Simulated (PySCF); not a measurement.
# 17O chemical shifts

PySCF calculation with structure optimised with GFN2-xTB and PBE0/pcSseg-1 with gauge-including orbitals; equivalent nuclei averaged, no solvent, non-relativistic, one conformer.

Shieldings were converted by a linear fit to measured shifts: 17O (scatter 10.7 ppm rms, 12.2 ppm with the 3 outliers that the fit left out vs liquid water, solution or neat liquid). A few per cent of atoms miss by over 2 rms, more outside the fitted compound classes.

Task: Give the 17O shifts of `C/C=C\C[SiH2]CO[SiH3]`, `CCOCO[Si@@H]([SiH3])C#N`, `COC[SiH2][SiH2]C1CC1`, `C/C=C/C[SiH2]OC[SiH3]`, `CC(=O)c1cnn([SiH3])n1`, `O=C(F)C1CCCCC1`.

Result: 
| compound | environment | δ (ppm) |
| --- | --- | --- |
| C/C=C\C[SiH2]CO[SiH3] | oxygen bonded to C, Si | -56.0 |
| [CH3:1][CH2:2][O:3][CH2:4][O:5][Si@@H:6]([SiH3:7])[C:8]#[N:9] | O3: ether oxygen | 47.2 |
| [CH3:1][CH2:2][O:3][CH2:4][O:5][Si@@H:6]([SiH3:7])[C:8]#[N:9] | O5: oxygen bonded to C, Si | 19.8 |
| COC[SiH2][SiH2]C1CC1 | ether oxygen | -24.7 |
| C/C=C/C[SiH2]OC[SiH3] | oxygen bonded to C, Si | -42.0 |
| CC(=O)c1cnn([SiH3])n1 | ketone oxygen | 555.7 |
| O=C(F)C1CCCCC1 | carbonyl oxygen | 378.8 |

Task: Order these by 17O shift, lowest first.
A. OC[C@@H]1[C@H]2C[C@H](C2)[C@H]1F
B. C/C=C\C[SiH2]CO[SiH3]
C. CC(=O)c1cn([SiH3])nn1
D. C/C=C(\C(=O)F)C(C)C

Result: B (-56.0 ppm, oxygen bonded to C, Si), A (-5.6 ppm, alcohol oxygen), D (375.8 ppm, carbonyl oxygen), C (545.3 ppm, ketone oxygen).

Time and hardware: 10 timed runs behind this (PBE0/pcSseg-1 NMR shielding; inputs of 16 to 22 atoms) took 29 s to 3.1 min of wall time each (median 57 s), on one thread of various AMD EPYC, Arm Neoverse and Intel Xeon processors (where recorded). Some hosts were shared with other jobs.
